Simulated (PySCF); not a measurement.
Gas-phase reaction: Br2 + 3 F2 + 2 C = 2 CF3Br

Computed with PySCF and rigid-rotor harmonic-oscillator thermochemistry at 1 bar. † marks an energy on the PBE0/def2-TZVP geometry and frequencies; other levels use their own. 6-31G* has spherical d functions here. Open shells (unrestricted): C (multiplicity 3); the rest are closed-shell singlets. Spin-orbit splitting is ignored; it lowers the true energy and changes the entropy of C. B3LYP is the form with VWN-RPA correlation. Br: all electrons, no relativistic terms.

PBE/def2-TZVP† gives ΔH°(298 K) = -2798 kJ.

Problem. What do B3LYP/6-31G*, HF/def2-TZVP†, PBE/def2-SVP give?

Solution. B3LYP/6-31G*: -2760 kJ; HF/def2-TZVP†: -2534 kJ; PBE/def2-SVP: -2894 kJ. For scale, ΔH°(298 K) is -2798 kJ at this level, -2810 kJ at ωB97M-V/def2-TZVP†, and runs from -3142 to -2533 kJ over the 20 levels computed.
